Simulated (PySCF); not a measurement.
The aim was a calculation of HBF, charge +1, singlet, geometry from GFN2-xTB (a state made from the parent by changing its charge) with PBE0/def2-SVP (PySCF).

PySCF was given this input:
```python
from pyscf import gto, scf, dft

mol = gto.M(
    atom='''
B    -0.00000000   -0.00000000   -0.64034455
F     0.00000000    0.00000000    0.55728834
H    -0.00000000   -0.00000000   -1.81387235
''',
    basis='def2-svp',
    charge=1,
    verbose=3,
)

mf = dft.RKS(mol)
mf = mf.define_xc_('0.25*HF + 0.75*PBE, PBE', xctype='GGA')
mf.kernel()
```

It wrote (shortened):

```
converged SCF energy = -121.253904496915
```

Task: Find the mistake and give the fix.

Result: The hybrid was given through define_xc_ with an HF term. The run ends without an error, but the exact-exchange term is dropped: -121.25390 Eh against -124.72353 Eh for the correct input. Mend: mf.xc = 'pbe0'.
```diff
 mf = dft.RKS(mol)
-mf = mf.define_xc_('0.25*HF + 0.75*PBE, PBE', xctype='GGA')
+mf.xc = 'pbe0'
 mf.kernel()
```
